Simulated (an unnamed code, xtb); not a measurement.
One start relaxed at several levels (xtb for GFN2-xTB, else the unnamed code in def2-TZVP; the unnamed code runs unrestricted): C2H4N (intended: SMILES [CH2]N=C), positions of C1 and N2 exchanged.

```xyz
7

C     -0.5473     0.0222     0.0410
N     -0.0828     0.6361    -0.9901
C      0.0154    -0.6323     0.9977
H      0.8936     0.4315    -1.4273
H     -0.7283     1.3354    -1.4919
H     -0.5979    -1.3058     1.5716
H      1.0473    -0.4871     1.2990
```
Charge 0, spin multiplicity 2.

Bonds are judged by distance (1.2 times the sum of covalent radii, 1.32 for bridging hydrogen, 1.5 where pieces are held stiffly; atoms across a flat four-ring of two O, N, S or halogen bridges, and doubly bridged s-block atoms, are not joined).

Bonds lost and formed are counted against the intended structure: the exchanged start already has the H2C–C–NH2 bonding, and both relaxations keep it.

The multiplicity alone is fixed; the levels may sit in different spatial states.

| level | first stationary point | lowering from it (kcal/mol) | final structure | point group | C–C bonds (Å) | C–N bonds (Å) | C–H bonds (Å) | lowest mode (cm⁻¹) | rough cost (core-s, shared machine) |
|---|---|---|---|---|---|---|---|---|---|
| GFN2-xTB | minimum | 0.0 | lost C–H, C–H, N–C; formed C–C, N–H, N–H (bonds: 1 C–C, 2 C–H, 1 C–N, 2 H–N) | C1 | 1.310 | 1.348 | 1.077 to 1.091 | 316 | - |
| CAM-B3LYP | minimum | 0.0 | lost C–H, C–H, N–C; formed C–C, N–H, N–H (bonds: 1 C–C, 2 C–H, 1 C–N, 2 H–N) | C1 | ___ | ___ | ___ | ___ | 200 |

Question: Estimate the withheld CAM-B3LYP entries.

Answer: 
- CAM-B3LYP, C–C bonds (Å): 1.313
- CAM-B3LYP, C–N bonds (Å): 1.349
- CAM-B3LYP, C–H bonds (Å): 1.081 to 1.089
- CAM-B3LYP, lowest mode (cm⁻¹): 244

GFN2-xTB: Another start of this set ends 22.7 kcal/mol lower at this level (the intended structure, SMILES [CH2]N=C; C2).
GFN2-xTB: This xTB method has no spin polarisation; the multiplicity only sets the occupations.
CAM-B3LYP: Another start of this set ends 12.0 kcal/mol lower at this level (the intended structure, SMILES [CH2]N=C; C2v).
CAM-B3LYP: At the end point <S²> = 0.75.
